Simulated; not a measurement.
CH, charge +1, singlet, geometry from GFN2-xTB (a state made from the parent by changing its charge).

The input:
Input:
```yaml
crystal:
  periodic: [false, false, false]
  atoms:
    - {symbol: C, position_ang: [-0.00000000, -0.00000000, -0.17146200]}
    - {symbol: H, position_ang: [0.00000000, 0.00000000, 1.02877202]}
basis:
  gaussian:
    orbitals: cc-pVTZ
total_charge: 1
magnetization: {spin_polarized: false}
correlation: {method: ccsd_t, electrons: outside_noble_gas}
accuracy: high
```

Question: What MP2 correlation energy does CCSD(T)/cc-pVTZ run with an electronic-structure code give?

Answer: -0.0856 Eh

Question: Give the total energy at the level CCSD(T)/cc-pVTZ.

Answer: -38.021474 Ha
